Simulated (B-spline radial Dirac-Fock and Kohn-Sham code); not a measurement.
The computed values come from an atomic code on a B-spline grid: Dirac-Fock ΔSCF + Breit + QED. Free atoms and ions in their tabulated ground configurations, energies from the vacuum level.

Task: Order these levels by binding energy, lowest first.
A. Ra⁷⁺ 3d5/2
B. Po²⁺ 3d3/2
C. Os²⁺ 3d5/2
D. Hs²⁺ 4s
E. No⁵⁺ 4p3/2
F. Md³⁺ 4p3/2

Result: F (1466.7 eV), E (1554.3 eV), C (1990.4 eV), D (2659.6 eV), B (2822.8 eV), A (3200.3 eV).
